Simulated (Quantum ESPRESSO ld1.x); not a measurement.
Values are calculated unless marked as measured or tabulated.
All-electron atom: the mendelevium ion Md67+ in [Ar] 3d10 4s2 4p4. Level of theory: Dirac Kohn-Sham, relativistic LDA (MacDonald-Vosko exchange, VWN5 correlation), spin-unpolarised, spherical densities, point nucleus; open shells fill j = l - 1/2 first (ld1.x of Quantum ESPRESSO 7.5).

Normalised radial functions P(r) = r R(r) (large component), r in bohr:

r            3p1/2   3d3/2   3d5/2
0.0004969   0.1021  0.0001  0.0000
0.0005603   0.1118  0.0002  0.0000
0.0006317   0.1226  0.0002  0.0000
0.0007065   0.1336  0.0002  0.0000
0.0007966   0.1468  0.0003  0.0000
0.0008982   0.1614  0.0004  0.0001
0.001013    0.1778  0.0005  0.0001
0.001142    0.1960  0.0007  0.0001
0.001277    0.2150  0.0008  0.0002
0.00144     0.2378  0.0011  0.0003
0.001624    0.2634  0.0014  0.0004
0.001831    0.2922  0.0018  0.0005
0.002064    0.3246  0.0023  0.0007
0.002309    0.3586  0.0029  0.0010
0.002603    0.3994  0.0038  0.0014
0.002935    0.4455  0.0050  0.0019
0.003309    0.4973  0.0065  0.0027
0.003701    0.5515  0.0084  0.0037
0.004173    0.6164  0.0110  0.0051
0.004705    0.6890  0.0145  0.0071
0.005305    0.7697  0.0190  0.0099
0.005981    0.8590  0.0251  0.0138
0.00669     0.9501  0.0325  0.0187
0.007543    1.0558  0.0428  0.0258
0.008505    1.1691  0.0564  0.0354
0.009589    1.2884  0.0743  0.0485
0.01081     1.4112  0.0977  0.0661
0.01209     1.5257  0.1258  0.0879
0.01363     1.6435  0.1646  0.1186
0.01537     1.7492  0.2144  0.1591
0.01733     1.8343  0.2781  0.2121
0.01954     1.8880  0.3586  0.2805
0.02186     1.8987  0.4519  0.3613
0.02465     1.8550  0.5746  0.4695
0.02779     1.7403  0.7238  0.6038
0.03133     1.5416  0.9023  0.7674
0.03533     1.2486  1.1111  0.9624
0.03951     0.8857  1.3329  1.1732
0.04455     0.4040  1.5956  1.4277
0.05023    -0.1605  1.8769  1.7060
0.05664    -0.7818  2.1645  1.9974
0.06386    -1.4211  2.4412  2.2862
0.07142    -1.9902  2.6707  2.5348
0.08053    -2.5176  2.8626  2.7557
0.0908     -2.9067  2.9746  2.9042
0.1024     -3.1139  2.9858  2.9566
0.1154     -3.1162  2.8835  2.8964
0.1291     -2.9373  2.6848  2.7338
0.1456     -2.5828  2.3742  2.4540
0.1641     -2.1159  1.9898  2.0888
0.1851     -1.6068  1.5701  1.6752
0.207      -1.1539  1.1843  1.2839
0.2334     -0.7418  0.8137  0.8982
0.2631     -0.4316  0.5135  0.5778
0.2967     -0.2248  0.2944  0.3382
0.3345     -0.1035  0.1515  0.1779
0.3741     -0.0443  0.0730  0.0877
0.4218     -0.0153  0.0292  0.0360
0.4756     -0.0045  0.0100  0.0127
0.5363     -0.0011  0.0029  0.0038
0.6046     -0.0002  0.0007  0.0009
0.6763     0.0000  0.0001  0.0002
0.7625     0.0000  0.0000  0.0000
0.8597     0.0000  0.0000  0.0000

3p1/2: eigenvalue -10991.3 eV, 1 radial node at r = 0.0486 bohr, <r> = 0.117 bohr, 90 % of the charge inside 0.178 bohr. 3d3/2: eigenvalue -8924.9 eV, 0 radial nodes, <r> = 0.117 bohr, 90 % of the charge inside 0.181 bohr. 3d5/2: eigenvalue -8633.9 eV, 0 radial nodes, <r> = 0.122 bohr, 90 % of the charge inside 0.187 bohr.

The run behind this took 0.73 s of wall time on one thread of Intel Xeon at 2.6 GHz. The host was shared with other jobs.
